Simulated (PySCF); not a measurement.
# One change at a time: excitation energies

Computed, not measured: TDDFT PBE0/def2-SVPD, vertical, gas phase, core orbitals frozen in the response in PySCF. Geometries: GFN2-xTB; one conformer of each isolated species. Triplets are in the Tamm–Dancoff approximation. 'Strongest' means the level of largest summed f among the lowest 8 singlets; it needn't be the same kind of state in each.

Parent: `C[Si@@H](O)C=O`, with lowest singlet excitation energy 3.23 eV, energy of the strongest computed level 6.00 eV, HOMO energy -7.10 eV, oscillator strength of the strongest level 0.03, HOMO–LUMO gap 5.43 eV. Its spectrum: 384 nm (f 0.001); 207 nm (f 0.033); 202 nm (f 0.012); 185 nm (f 0.029); 175 nm (f 0.023).

Shifts from the parent:

```
                  change               SMILES  Δ S1 (eV)  Δ strongest (eV)  Δ HOMO (eV)  Δ f (strongest)  Δ gap (eV)
  H on O replaced by cPr  C[Si@@H](C=O)OC1CC1      -0.07             +0.72        +0.24            +0.03       -0.15
H on O replaced by vinyl     C=CO[Si@H](C)C=O      -0.15             +0.89        +0.21             0.00       -0.26
H on O replaced by allyl    C=CCO[Si@H](C)C=O      -0.10             +0.37        +0.26            -0.01       -0.15
```

Predict the same shifts for this change: H on O replaced by CH3 (`CO[Si@@H](C)C=O`).

Δ lowest singlet excitation energy -0.12 eV, Δ energy of the strongest computed level +1.07 eV, Δ HOMO energy +0.29 eV, Δ oscillator strength of the strongest level +0.01, Δ HOMO–LUMO gap -0.18 eV. Spectrum: 3.10 eV (f 0.001); 5.71 eV (f 0.012); 5.98 eV (f 0.000); 6.33 eV (f 0.012); 6.48 eV (f 0.024). S1 falls most with H on O replaced by vinyl (-0.15 eV); all changes lower it. S1 is simply the lowest singlet of each species and needn't be the same kind of state throughout.

Lowest levels of each derivative:
- `C[Si@@H](C=O)OC1CC1`: 3.16 eV (f 0.001); 4.86 eV (f 0.003); 5.71 eV (f 0.004)
- `CO[Si@@H](C)C=O`: 3.10 eV (f 0.001); 5.71 eV (f 0.012); 5.98 eV (f 0.000)
- `C=CO[Si@H](C)C=O`: 3.08 eV (f 0.001); 4.61 eV (f 0.005); 6.14 eV (f 0.020)
- `C=CCO[Si@H](C)C=O`: 3.13 eV (f 0.001); 5.12 eV (f 0.001); 5.90 eV (f 0.020)

Time and hardware: 5 timed runs behind this (TDDFT PBE0/def2-SVPD; inputs of 11 to 18 atoms) took 29 s to 2 min of wall time each (median 68 s), on one thread of Arm Neoverse N1. The hosts were shared with other jobs, which can slow a run.
